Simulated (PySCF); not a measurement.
## Working out the ionisation energy of At⁺

At⁺ [Xe] 4f14 5d10 6s2 6p4 (3P) → At²⁺ [Xe] 4f14 5d10 6s2 6p3 (4S). All numbers are calculated (PySCF 2.14, a scalar-relativistic core potential, in aug-cc-pwCVTZ-PP with ECP60MDF). Frozen: 5s2 5p6 5d10. Energies in hartree (1 hartree = 27.21139 eV):

```tsv
part	At⁺ (lower)	At²⁺ (upper)
UHF	-261.031402	-260.419570
CCSD correlation	-0.095460	-0.066904
(T)	-0.002520	-0.001532
```

Task: What does Hartree-Fock give?

Result: (-260.419570) − (-261.031402) = 0.611832 hartree = 16.649 eV.

Task: What do CCSD and CCSD(T) give?

Result: The CCSD correlation energies differ by 0.028556 hartree = 0.777 eV and the triples by 0.000988 hartree = 0.027 eV, so CCSD gives 17.426 eV and CCSD(T) 17.453 eV.

Reference: 17.88 ± 0.02 eV (semi-empirical (NIST evaluation); NIST Atomic Spectra Database, ionization energies), between the lowest levels; spin-orbit coupling is absent from the calculation.

What remains against the reference includes basis incompleteness, the frozen core and higher excitations.
